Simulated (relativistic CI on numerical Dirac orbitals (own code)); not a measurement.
**Po68+: q coefficients**

Calculated at this level of theory: Dirac-Coulomb-Breit CI, separate exchange-only KLI orbitals for each configuration, derivatives by finite differences, unscaled Slater integrals, QED left out (own radial code, finite nucleus).

CI space (outside the closed core [Ne]): 3s2.3p4, 3s2.3p3.3d, 3s.3p5, 3s2.3p2.3d2, 3p6, 3s.3p4.3d, 3p4.3d2, 3s.3p3.3d2. Levels of other configurations are missing.

With x = (α/α₀)² − 1 an excitation energy changes as ω = ω₀ + qx; K = 2q/ω₀ is the relative enhancement. Terms are leading LS components, so labels can repeat.

Lowest level 3s2.3p4 3P_2.

```tsv
Level	ω₀ (cm⁻¹)	q (cm⁻¹)	K
3s2.3p4 1S_0	190360	15410	0.162
3s2.3p3.3d 3D°_2	2260625	165500	0.146
3s2.3p3.3d 3P°_0	2345617	180600	0.154
3s2.3p3.3d 3D°_1	2347718	178800	0.152
3s2.3p3.3d 3F°_3	2348900	166400	0.142
3s2.3p3.3d 3F°_4	3461950	1.355e+06	0.783
3s2.3p3.3d 3D°_2	3541372	1.393e+06	0.787
3s2.3p3.3d 3D°_3	3717958	1.384e+06	0.745
3s2.3p3.3d 3D°_1	3828210	1.401e+06	0.732
3s2.3p2.3d2 3F_2	4597829	351100	0.153
3s2.3p2.3d2 3P_0	4845596	380300	0.157
3s2.3p4 3P_1	5212075	6.882e+06	2.64
3s2.3p4 1D_2	5300702	6.871e+06	2.59
```

At this charge energies of transitions that change n are usually good to better than 1 %, and those within a shell (Δn = 0) to a few per cent.
